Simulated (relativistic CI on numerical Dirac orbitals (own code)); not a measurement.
Electric-dipole lines of Db49+

Method of calculation: Dirac-Coulomb-Breit CI, orbitals from a KLI potential per configuration, QED by a radiative potential, unscaled Slater integrals (own radial code, finite nucleus).

Configuration list (outside the closed core [Ar] 3d10): 4s2.4p6.4d10.4f10, 4s2.4p6.4d9.4f11, 4s2.4p6.4d8.4f12, 4s2.4p6.4d10.4f9.5s, 4s2.4p5.4d10.4f11, 4s2.4p6.4d10.4f8.5s2, 4s2.4p6.4d10.4f9.5p, 4s2.4p6.4d10.4f8.5s.5p, 4s2.4p6.4d9.4f10.5s, 4s2.4p4.4d10.4f12, 4s.4p6.4d10.4f11, 4s2.4p5.4d9.4f12, 4p6.4d10.4f12, 4s.4p6.4d9.4f12, 4p6.4d10.4f11.5s, 4p6.4d10.4f11.5p, 4p6.4d10.4f10.5s2. Levels of other configurations are missing.

```csv
λ vac (nm),Lower,Upper,A (s⁻¹),log gf,S velocity/length
2.5950,4s2.4p6.4d10.4f10 5I_8 [1],4s2.4p6.4d9.4f11 5H°_7 [255],3.98e+12,0.78,0.84
2.5973,4s2.4p6.4d10.4f10 5I_8 [1],4s2.4p6.4d9.4f11 5I°_7 [249],1.68e+12,0.41,0.87
2.6037,4s2.4p6.4d10.4f10 5I_8 [1],4s2.4p6.4d9.4f11 3I°_7 [239],1.24e+12,0.28,0.84
2.6124,4s2.4p6.4d10.4f10 3G_5 [2],4s2.4p6.4d9.4f11 3F°_4 [284],9.77e+11,-0.05,0.91
2.6159,4s2.4p6.4d10.4f10 1D_2 [7],4s2.4p6.4d9.4f11 3P°_1 [378],2.62e+12,-0.09,0.99
2.6170,4s2.4p6.4d10.4f10 3F_4 [5],4s2.4p6.4d9.4f11 3D°_3 [323],1.38e+12,0.00,0.95
2.6190,4s2.4p6.4d10.4f10 3H_6 [4],4s2.4p6.4d9.4f11 5F°_5 [317],3.30e+12,0.57,0.89
2.6215,4s2.4p6.4d10.4f10 3H_6 [4],4s2.4p6.4d9.4f11 3G°_5 [314],2.06e+12,0.37,0.87
2.6218,4s2.4p6.4d10.4f10 3G_5 [2],4s2.4p6.4d9.4f11 3G°_4 [268],1.32e+12,0.09,0.92
2.6221,4s2.4p6.4d10.4f10 3F_4 [6],4s2.4p6.4d9.4f11 3D°_3 [323],1.63e+12,0.07,0.93
2.6420,4s2.4p6.4d10.4f10 3D_2 [3],4s2.4p6.4d9.4f11 3P°_2 [252],1.31e+12,-0.16,1.00
2.6447,4s2.4p6.4d10.4f10 3F_4 [5],4s2.4p6.4d9.4f11 3D°_3 [293],2.91e+12,0.33,0.91
2.6499,4s2.4p6.4d10.4f10 3F_4 [6],4s2.4p6.4d9.4f11 3D°_3 [293],1.21e+12,-0.05,0.87
2.6566,4s2.4p6.4d10.4f10 3F_4 [6],4s2.4p6.4d9.4f11 3F°_4 [284],7.97e+11,-0.12,1.01
2.6600,4s2.4p6.4d10.4f10 3G_5 [2],4s2.4p6.4d9.4f11 3F°_4 [225],3.15e+12,0.48,0.88
2.6611,4s2.4p6.4d10.4f10 3F_4 [5],4s2.4p6.4d9.4f11 3G°_4 [268],7.12e+11,-0.17,1.02
2.6652,4s2.4p6.4d10.4f10 3G_5 [2],4s2.4p6.4d9.4f11 3G°_5 [218],1.87e+12,0.34,0.98
2.6664,4s2.4p6.4d10.4f10 3F_4 [6],4s2.4p6.4d9.4f11 3G°_4 [268],1.30e+12,0.10,1.04
2.6713,4s2.4p6.4d10.4f10 5I_7 [8],4s2.4p6.4d9.4f11 3H°_6 [339],5.88e+11,-0.09,0.87
2.6830,4s2.4p6.4d10.4f10 3D_2 [3],4s2.4p6.4d9.4f11 3P°_1 [204],4.09e+12,0.12,0.94
2.6855,4s2.4p6.4d10.4f10 3G_5 [2],4s2.4p6.4d9.4f11 3H°_5 [197],7.64e+11,-0.04,0.99
2.6902,4s2.4p6.4d10.4f10 3H_6 [4],4s2.4p6.4d9.4f11 3H°_6 [224],3.53e+12,0.70,1.00
2.6903,4s2.4p6.4d10.4f10 5S_2 [17],4s2.4p6.4d9.4f11 3F°_2 [379],2.47e+12,0.13,0.98
2.7001,4s2.4p6.4d10.4f10 3D_2 [3],4s2.4p6.4d9.4f11 3D°_2 [193],1.71e+12,-0.03,0.96
2.7059,4s2.4p6.4d10.4f10 3F_4 [6],4s2.4p6.4d9.4f11 3F°_4 [225],1.37e+12,0.13,0.99
2.7109,4s2.4p6.4d10.4f10 5I_8 [1],4s2.4p6.4d9.4f11 5I°_8 [162],3.71e+12,0.84,0.98
2.7139,4s2.4p6.4d10.4f10 3F_4 [5],4s2.4p6.4d9.4f11 3G°_5 [209],5.44e+11,-0.18,1.07
2.7158,4s2.4p6.4d10.4f10 1D_2 [7],4s2.4p6.4d9.4f11 3P°_2 [252],1.61e+12,-0.05,1.01
2.7257,4s2.4p6.4d10.4f10 5G_5 [18],4s2.4p6.4d9.4f11 3H°_5 [356],1.46e+12,0.25,0.97
2.7336,4s2.4p6.4d10.4f10 5F_5 [11],4s2.4p6.4d9.4f11 5F°_5 [317],8.01e+11,-0.01,1.00
2.7348,4s2.4p6.4d10.4f10 1D_2 [7],4s2.4p6.4d9.4f11 3D°_3 [228],1.13e+12,-0.05,1.04
2.7383,4s2.4p6.4d10.4f10 3M_10 [20],4s2.4p6.4d9.4f11 3M°_10 [352],2.30e+12,0.74,0.94
2.7401,4s2.4p6.4d10.4f10 1L_8 [29],4s2.4p6.4d9.4f11 1L°_8 [390],2.05e+12,0.59,0.96
2.7416,4s2.4p6.4d10.4f10 3F_4 [5],4s2.4p6.4d9.4f11 3F°_4 [188],1.65e+12,0.22,0.95
2.7433,4s2.4p6.4d10.4f10 5I_7 [8],4s2.4p6.4d9.4f11 5I°_7 [249],1.13e+12,0.28,1.01
2.7510,4s2.4p6.4d10.4f10 3D_2 [3],4s2.4p6.4d9.4f11 3F°_3 [170],2.27e+12,0.26,1.03
2.7747,4s2.4p6.4d10.4f10 5G_6 [13],4s2.4p6.4d9.4f11 5G°_6 [269],8.83e+11,0.12,0.97
2.7757,4s2.4p6.4d10.4f10 5I_8 [9],4s2.4p6.4d9.4f11 3K°_8 [240],1.05e+12,0.31,0.98
2.7870,4s2.4p6.4d10.4f10 3L_9 [16],4s2.4p6.4d9.4f11 3L°_9 [264],8.40e+11,0.27,0.97
2.8145,4s2.4p6.4d10.4f10 3G_5 [2],4s2.4p6.4d9.4f11 3H°_6 [131],6.26e+11,-0.01,1.10
2.8259,4s2.4p6.4d10.4f10 3F_4 [6],4s2.4p6.4d9.4f11 3G°_5 [151],6.75e+11,-0.05,1.09
2.8279,4s2.4p6.4d10.4f10 5I_8 [1],4s2.4p6.4d9.4f11 5K°_9 [120],4.58e+11,0.02,1.18
2.8312,4s2.4p6.4d10.4f10 3H_6 [4],4s2.4p6.4d9.4f11 3I°_7 [138],6.15e+11,0.04,1.15
2.8383,4s2.4p6.4d10.4f10 3F_4 [5],4s2.4p6.4d9.4f11 3G°_5 [143],5.03e+11,-0.18,1.09
2.8534,4s2.4p6.4d10.4f10 3G_5 [2],4s2.4p6.4d9.4f11 3H°_6 [123],3.09e+11,-0.31,1.10
```

Terms are leading LS components. Brackets give the number of a level in order of energy, since labels repeat. The list gives strong lines, with weight on those to low levels, among the lowest 400 of 9932 levels, so that lines to higher ones, which can be the strongest, are missing. Levels whose partners in the same complex of configurations lie outside the list can be far off, and so can their lines. Rates are taken at the computed energies, electric ones in the length gauge. A velocity-to-length ratio far from 1 marks an uncertain rate.

At this charge energies of transitions that change n are usually good to better than 1 %, and those within a shell (Δn = 0) to a few per cent.

LS names give the leading component of a level, which can be under half, so a name can repeat, a term be missing and a line seem to break the LS rules.

Time and hardware: the run behind this took 17 s (wall time) on one thread (processor not recorded).
